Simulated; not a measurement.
Molecular dynamics of AlClFHO

input.yaml

```yaml
crystal:
  periodic: [false, false, false]
  atoms:
    - { symbol: Al, position_ang: [0.019152, -0.083824, -0.054382] }
    - { symbol: Cl, position_ang: [-0.107206, -0.112101, 2.032861] }
    - { symbol: F, position_ang: [1.445116, 0.197989, -0.774601] }
    - { symbol: O, position_ang: [-1.35043, -0.351042, -1.01316] }
    - { symbol: H, position_ang: [-2.135832, -0.497722, -0.377219] }
basis:
  gaussian: { orbitals: STO-3G }
hamiltonian:
  xc: b3lyp
md:
  timestep: 0.5
  n_steps: 300
  ensemble: nve
  temperature: 200.0
  initial_velocities: maxwell_boltzmann
  seed: 275386
```

Command:

```bash
$ dft run input.yaml --threads 1 --pin off --max-ram 2048MiB --backend cpu --events-out ev --progress --plain --runs-dir out
```

It starts from a relaxed structure.

Output, in part (step lines, the closing report, with atoms numbered from 0):

```
md step     0: t =     0.00 fs  T =   200.0 K  F+E_penalty+E_count = -23619.61032846 eV  E_kin = 0.077556 eV  conserved = -23619.53277246 eV  (21 SCF iters)
md step     1: t =     0.50 fs  T =   197.4 K  F+E_penalty+E_count = -23619.60930099 eV  E_kin = 0.076555 eV  conserved = -23619.53274557 eV  (19 SCF iters)
md step     2: t =     1.00 fs  T =   190.1 K  F+E_penalty+E_count = -23619.60638785 eV  E_kin = 0.073729 eV  conserved = -23619.53265850 eV  (19 SCF iters)
md step     3: t =     1.50 fs  T =   181.5 K  F+E_penalty+E_count = -23619.60295402 eV  E_kin = 0.070400 eV  conserved = -23619.53255352 eV  (19 SCF iters)
md step     4: t =     2.00 fs  T =   175.7 K  F+E_penalty+E_count = -23619.60062294 eV  E_kin = 0.068135 eV  conserved = -23619.53248824 eV  (19 SCF iters)
md step     5: t =     2.50 fs  T =   175.1 K  F+E_penalty+E_count = -23619.60039841 eV  E_kin = 0.067898 eV  conserved = -23619.53250027 eV  (19 SCF iters)
md step     6: t =     3.00 fs  T =   179.3 K  F+E_penalty+E_count = -23619.60209563 eV  E_kin = 0.069514 eV  conserved = -23619.53258204 eV  (19 SCF iters)
md step     7: t =     3.50 fs  T =   185.1 K  F+E_penalty+E_count = -23619.60445652 eV  E_kin = 0.071771 eV  conserved = -23619.53268586 eV  (20 SCF iters)
[... lines left out ...]
md step   297: t =   148.50 fs  T =    42.2 K  F+E_penalty+E_count = -23619.54887042 eV  E_kin = 0.016383 eV  conserved = -23619.53248733 eV  (17 SCF iters)
md step   298: t =   149.00 fs  T =    47.7 K  F+E_penalty+E_count = -23619.55101153 eV  E_kin = 0.018503 eV  conserved = -23619.53250830 eV  (19 SCF iters)
md step   299: t =   149.50 fs  T =    57.5 K  F+E_penalty+E_count = -23619.55485954 eV  E_kin = 0.022283 eV  conserved = -23619.53257668 eV  (19 SCF iters)
md step   300: t =   150.00 fs  T =    68.8 K  F+E_penalty+E_count = -23619.55934866 eV  E_kin = 0.026682 eV  conserved = -23619.53266625 eV  (21 SCF iters)
Total energy: -23619.55949241 eV, -868.0028014338 hartree
Atom 0 at    -0.039142    -0.095799    -0.065950 Å, force     0.021301     0.008576     0.395614 eV/Å
Atom 1 at    -0.048943    -0.100572     2.055654 Å, force    -0.265614    -0.051728    -0.550412 eV/Å
Atom 2 at     1.423540     0.194619    -0.698016 Å, force     0.067042     0.009834    -0.213745 eV/Å
Atom 3 at    -1.352481    -0.351829    -1.125276 Å, force    -0.234253    -0.038116     0.658259 eV/Å
Atom 4 at    -2.185270    -0.506640    -0.533108 Å, force     0.411524     0.071435    -0.289716 eV/Å
Dipole moment:    -0.245655    -0.046578    -0.396622 e Å
```

The steps, from the saved trajectory:

```tsv
time (fs)	T (K)	potential energy less start (eV)	conserved less start (meV/atom)
0.0	200	0.000	0.00
5.0	180	0.008	0.01
10.0	143	0.022	0.03
15.0	112	0.034	0.05
20.0	92	0.042	0.06
25.0	82	0.046	0.05
30.0	83	0.045	0.02
35.0	76	0.048	0.01
40.0	53	0.057	0.00
45.0	27	0.067	0.01
50.0	18	0.071	0.04
55.0	41	0.062	0.05
60.0	73	0.049	0.06
65.0	102	0.038	0.04
70.0	125	0.029	0.02
75.0	139	0.024	0.00
80.0	144	0.022	0.00
85.0	154	0.018	0.02
90.0	167	0.013	0.03
95.0	166	0.014	0.05
100.0	151	0.019	0.06
105.0	123	0.030	0.04
110.0	97	0.040	0.02
115.0	83	0.045	0.01
120.0	76	0.048	0.01
125.0	64	0.053	0.02
130.0	46	0.060	0.04
135.0	27	0.067	0.06
140.0	15	0.072	0.05
145.0	30	0.066	0.04
150.0	69	0.051	0.02
```

The run went to its last step. The conserved energy stayed within 0.061 meV per atom of its start (net change 0.021 meV per atom), so the integration is sound. The temperature averaged 0.48 of the 200 K drawn at the start: a run that starts near a minimum puts about half its kinetic energy into the potential. A run of 0.15 ps of so small a system gives no equilibrium averages. Limits of this set-up: minimal basis.

The same pairs are bonded in the first frame and the last. Pairs count as bonded within 1.25 times the sum of covalent radii (0.12 Å more for H–H).

Last frame:

```xyz
5
Properties=species:S:1:pos:R:3
Al -0.039 -0.096 -0.066
Cl -0.049 -0.101 2.056
F 1.423 0.195 -0.698
O -1.353 -0.352 -1.125
H -2.185 -0.507 -0.533
```

Time of the run: 110 s on 1 thread of AMD EPYC 9B45 (Zen 5) (shared host), peak memory 0.1 GiB.
